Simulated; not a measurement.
Gas-phase electronic energies from the program, PBE0-D4/def2-TZVP geometries. CCSD(T)/CBS adds triple-zeta CCSD(T) − MP2 to the extrapolated MP2 energy (def2 sets, frozen cores). This one scheme is used for every species. Functionals use def2-TZVPP. def2 core potentials past Kr. For Sn outer-core shells are correlated without core-valence functions, which leaves a few kJ/mol of doubt a bond. One conformer a species, not always the lowest.

Reaction (formal exchange of groups at a C–N bond): `N[C](=O)[SnH3]` + SiH₄ → `O=[C]([SiH3])[SnH3]` + NH₃

`N[C](=O)[SnH3]`:

Z-matrix (Å, degrees):
```
Sn
C 1 2.201
H 1 1.701 2 108.1
H 1 1.702 2 108.2 3 -119.6
H 1 1.716 2 110.8 3 120.2
O 2 1.209 1 120.0 3 59.6
N 2 1.352 1 116.8 3 -120.5
H 7 1.003 2 121.7 1 0.1
H 7 1.010 2 119.0 1 180.0
```

SiH₄:

```xyz
5

Si    0.000    0.000    0.000
H     1.016   -0.531   -0.943
H    -0.937    0.889   -0.732
H     0.676    0.770    1.074
H    -0.755   -1.128    0.600
```

`O=[C]([SiH3])[SnH3]`:

```xyz
10

O     1.806   -0.457   -0.965
C     0.721   -0.223   -0.507
Si   -0.921   -0.439   -1.501
Sn    0.612    0.501    1.619
H    -0.688   -0.934   -2.881
H    -1.583    0.893   -1.507
H    -1.762   -1.384   -0.720
H     1.536    1.931    1.740
H    -1.001    0.816    2.095
H     1.280   -0.704    2.626
```

NH₃:

Cartesian coordinates in Å:
```
N 0.070 -0.092 -0.257
H -0.311 0.846 -0.284
H -0.628 -0.684 0.178
H 0.870 -0.070 0.363
```

Is it downhill or uphill in electronic energy at CCSD(T)/CBS, and by how much? (An estimate is asked.)

The program gave: Uphill: ΔE = +56.4 kJ/mol.

What do these levels give: PBE-D4, r2SCAN-D4, ωB97X-V, ωB97M-V, B2PLYP, PBE, r2SCAN, PBE0, MP2/def2-TZVPP, CCSD(T)/def2-TZVPP, SCS-MP2/def2-QZVPP, MP2/CBS(def2)? (Best estimate.)

The program gave: PBE-D4 65.4, r2SCAN-D4 70.3, ωB97X-V 71.2, ωB97M-V 66.2, B2PLYP 66.9, PBE 67.5, r2SCAN 70.9, PBE0 71.2, MP2/def2-TZVPP 65.1, CCSD(T)/def2-TZVPP 60.1, SCS-MP2/def2-QZVPP 60.7, MP2/CBS(def2) 61.4 kJ/mol.

Largest T1 diagnostic among the species: 0.016.

The D4 term adds −3.4 kJ/mol with B3LYP and −2.1 kJ/mol with PBE0; it sums over pairs of atoms, weighted by their polarisabilities, and B3LYP, whose exchange is more repulsive, gets the larger term. From PBE to PBE0 (25 % exact exchange), in def2-TZVPP and without D4, ΔE moves by +3.8 kJ/mol.

B3LYP here is the variant with VWN-RPA as its local correlation; programs differ in this.

Wall-clock times of runs on species here (4 to 10 atoms): PBE0-D4/def2-TZVPP single point (4 runs), 0.45 to 2.6 s each on 2 to 4 threads; B97M-V/def2-TZVPP single point (2 runs), 1.2 to 2 s each on 2 threads; wB97X-V/def2-TZVPP single point (4 runs), 1.9 to 6.5 s each on 2 to 4 threads; PBE0-D4/def2-TZVP vibrational analysis (2 runs), 7.5 to 9 s each on 2 threads; CCSD(T)/def2-QZVPP single point (2 runs), 10 to 12 s each on 2 threads; CCSD(T)/def2-TZVPP single point (4 runs), 1 s to 2.2 min each on 2 to 4 threads. They ran on various AMD EPYC, Arm Neoverse and Intel Xeon processors (where recorded). Some hosts were shared, so the times are rough. The program was a development build.
